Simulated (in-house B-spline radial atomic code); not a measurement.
Whole-atom quantities along the 105-electron series, configuration [Rn] 5f14 6d5. Computed with a radial B-spline atomic code at the basis-set limit: non-relativistic Hartree-Fock, average of the configuration, point nuclei.

For ions that NIST doesn't list, the configuration is carried over from the isoelectronic series.

This level leaves out relativity, spin-orbit splitting included, which matters for heavy ions.

```tsv
ion	Z	E/Z² (Eh)	Σ<r²> (bohr²)	n(0)/Z³ (bohr⁻³)	Lamb diamagnetic shielding (ppm)	repulsion over attraction
Mt4+	109	-3.2305	50.512	0.72575	14796.8	0.15518
Ds5+	110	?	?	?	?	?
Rg6+	111	?	?	?	?	?
Cn7+	112	-3.2626	41.172	0.72641	15318.5	0.15316
Fl9+	114	-3.2834	36.756	0.72683	15665.3	0.15173
Mc10+	115	-3.2937	34.887	0.72704	15838.5	0.151
Lv11+	116	-3.3038	33.194	0.72724	16011.5	0.15027
Ts12+	117	-3.3138	31.651	0.72744	16184.4	0.14953
Og13+	118	-3.3237	30.237	0.72764	16357.2	0.14879
```

Problem. Fill in the row of Ds5+.

Solution. E/Z² (Eh): -3.2413; Σ<r²> (bohr²): 46.893; n(0)/Z³ (bohr⁻³): 0.72597; Lamb diamagnetic shielding (ppm): 14970.9; repulsion over attraction: 0.15453.

Problem. Fill in the row of Rg6+.

Solution. E/Z² (Eh): -3.252; Σ<r²> (bohr²): 43.827; n(0)/Z³ (bohr⁻³): 0.72619; Lamb diamagnetic shielding (ppm): 15144.8; repulsion over attraction: 0.15385.

Problem. With what power of Z does the column «Σ<r²> (bohr²)» change over this range?

Solution. A fit of the logarithm of its size against log Z from Z = 109 to 118 has slope -6.42. Unscreened non-relativistic hydrogenic orbitals would give -2.

Timing: 9 timed runs behind this needed 0.1 to 0.17 s of wall time each (median 0.13 s), on one thread (processor not recorded).
